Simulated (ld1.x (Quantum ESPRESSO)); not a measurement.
**PBE PAW dataset for iodine, scalar-relativistic all-electron reference.**

I, PAW, made with ld1.x (Quantum ESPRESSO) 7.5 (PBE, scalar-relativistic). Core [Kr] 4d10, reference 5s2 5p5. Waves: 5s (bound): rcut 1.40, rcutus 1.65 bohr; 5s channel at 1.9 Ry: rcut 1.40, rcutus 1.65 bohr; 5p (bound): rcut 2.00, rcutus 2.15 bohr; 5p channel at -0.2 Ry: rcut 2.00, rcutus 2.15 bohr. Local part: all-electron potential smoothed inside 1.80 bohr (lloc = -1). Core correction: Bessel-smoothed model core inside 1.35 bohr. Augmentation charge: PSQ, inside the norm-conserving radii.

Results:

```json
{"Cutoffs needed": "15 Ry and 30 Ry (the cutoffs (Ry, on a coarse ladder) from which the occupation-weighted sum of valence levels, in a spherical-Bessel basis at the reference potential, stays within 10 and 1 mRy of its value at 400 Ry)", "Ghost test": "ghost state, extra bound levels that the all-electron valence spectrum of the same l lacks: d at -2.78 eV; a true bound ghost makes a file unfit for plane-wave use (spherical-Bessel basis up to 400 Ry, 20 bohr box)", "Configuration tests": "test run stopped at test 4 of 7 (negative rho)", "Lowest eigenvalue of the overlap operator": "0.52 (p channel)", "Density cutoff estimated by the generator": "102 Ry"}
```

Generation and tests took about 0.94 s on one core of a shared server CPU.
